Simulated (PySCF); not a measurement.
Computed with B3LYP-D3(BJ)/def2-TZVP run with PySCF. Isolated molecules, 0 K electronic values unless said otherwise. B3LYP has the VWN-RPA correlation part, as in Gaussian. Excitations are Tamm–Dancoff values on a coarser integration grid. The basis has no diffuse functions, so Rydberg states are missing or too high.

Reference species (SMILES): `CC1(C)C=C1` (neutral, multiplicity 1).

```json
{
  "HOMO": "-6.98 eV",
  "dipole_moment": "0.32 D",
  "brightest of the four lowest singlets (TDA)": "6.61 eV"
}
```

After one change: the HOMO rises by 0.05 eV; the dipole moment decreases by 0.13 D; the brightest of the four lowest singlets (TDA) goes up by 0.96 eV.

Question: Which change was made? The new species is one of these.
A) `CC=C1CC1`
B) `C=C1C[C@@H]1C`
C) `C[C@@H]1C=CC1`
D) `C#CC(C)C`

Answer: C, `C[C@@H]1C=CC1`
